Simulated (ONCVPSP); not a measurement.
**Building the ONCV potential for erbium (PW91, scalar-relativistic).**

erbium, optimised norm-conserving Vanderbilt (ONCV), made with ONCVPSP 4.0.1 (PW91, scalar-relativistic). Core [Kr] 4d10, reference 4f12 5s2 5p6 6s1 (charge +1). Waves: 5s+6s: rc 2.10 bohr, ncon 3, nbas 7, qcut 5.3 1/bohr, 2 projectors; 5p: rc 1.50 bohr, ncon 5, nbas 8, qcut 4.4 1/bohr, 2 projectors, debl 2.8 Ha; d scattering state at 0.03 Ha: rc 1.95 bohr, ncon 3, nbas 7, qcut 5.4 1/bohr, 1 projector; 4f: rc 0.75 bohr, ncon 4, nbas 9, qcut 21.9 1/bohr, 2 projectors, debl 3.3 Ha. Local part: polynomial inside 0.60 bohr (lpopt 5, dvloc0 2 Ha). Core correction: Teter function, fcfact 5.5, rcfact 1.25.

In the d channel the program set the typed energies aside and used 0.050 Ha.

All-electron outer shells of the reference configuration (PW91, scalar-relativistic, ld1.x):

```json
{"shell": "5s", "level (eV)": "-58.59", "outermost node (bohr)": "0.60", "outermost maximum (bohr)": "1.11"}
{"shell": "5p", "level (eV)": "-33.09", "outermost node (bohr)": "0.65", "outermost maximum (bohr)": "1.28"}
{"shell": "4f", "level (eV)": "-9.79", "outermost node (bohr)": "–", "outermost maximum (bohr)": "0.51"}
{"shell": "6s", "level (eV)": "-9.08", "outermost node (bohr)": "1.51", "outermost maximum (bohr)": "3.14"}
```

Question: Estimate the cutoffs (Ha) at which the residual kinetic energy of the hardest occupied pseudo-wave falls to 1 and 0.1 mHa per electron.

Answer: 207 Ha and 230 Ha.

Question: What does a ghost test show?

Answer: Ghosts flagged at negative energy: s at -745.6 eV, p at -288.9 eV, d at -74.7 eV; GHOST(+) flagged for s at 58.2 eV. A true bound ghost makes a file unfit for plane-wave use.

Question: Which valence shell sets the plane-wave cutoff?

Answer: 4f: 207 Ha for 1 mHa per electron, against 72 Ha for 5p.

Tests left out (the all-electron energies of this program are off by 10 to 40 meV for near-neutral 4f atoms).

Timing: the ONCVPSP run behind this took 5.2 s on one thread (processor not recorded).
